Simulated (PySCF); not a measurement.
## Quadrupole couplings in trans-RuMe2(CO)4 ([CH3][Ru]([CH3])(<-[C-]#[O+])(<-[C-]#[O+])(<-[C-]#[O+])<-[C-]#[O+], C$_{6}$H$_{6}$O$_{4}$Ru)

Geometry:
```tsv
atom	x (Å)	y (Å)	z (Å)
Ru1	-0.001	0.001	0.004
C2	-0.038	-0.008	2.219
H3	-0.526	0.897	2.606
H4	0.980	-0.048	2.629
H5	-0.592	-0.879	2.597
C6	0.033	0.008	-2.211
H7	0.579	0.883	-2.591
H8	-0.985	0.038	-2.622
H9	0.528	-0.895	-2.597
C10	1.929	-0.016	-0.008
O11	3.068	-0.027	-0.019
C12	-1.932	0.017	-0.007
O13	-3.070	0.025	-0.020
C14	0.017	1.932	0.017
O15	0.026	3.070	0.030
C16	-0.018	-1.930	0.012
O17	-0.026	-3.068	0.022
```

Calculated values (PySCF 2.14 with density-fitted X2C routines): field gradients with picture change, PBE0/pcSseg-1 (x2c-TZVPall-2c with s functions decontracted on Ru), spin–orbit X2C-1e with SNSO screening, no solvent, finite nuclei, PBE0-D3(BJ)/def2-SVP geometry.

Quadrupole moments (barn): 17O -0.02558.

Q: Give Vzz, the asymmetry η and eQq/h.

A: 
```
nucleus            atoms  Vzz (au)     η  eQq/h (MHz)
    17O  O11/O13/O15/O17     0.288  0.90        -1.73
```

Q: What do the heavy atoms' gradients become without picture change?

A: 
| atoms | with picture change | without |
| --- | --- | --- |
| Ru1 | -1.749 | -1.708 |

Vzz in au. Without picture change the untransformed operator acts on decoupled orbitals, whose amplitude near the nucleus is too large, though p and d parts of opposite sign can make the total fall.

The PySCF run behind this (17 atoms in its input) needed 13 min of wall time on one thread of Arm Neoverse V1, with a peak memory of 2 GiB. The host was shared with other jobs.
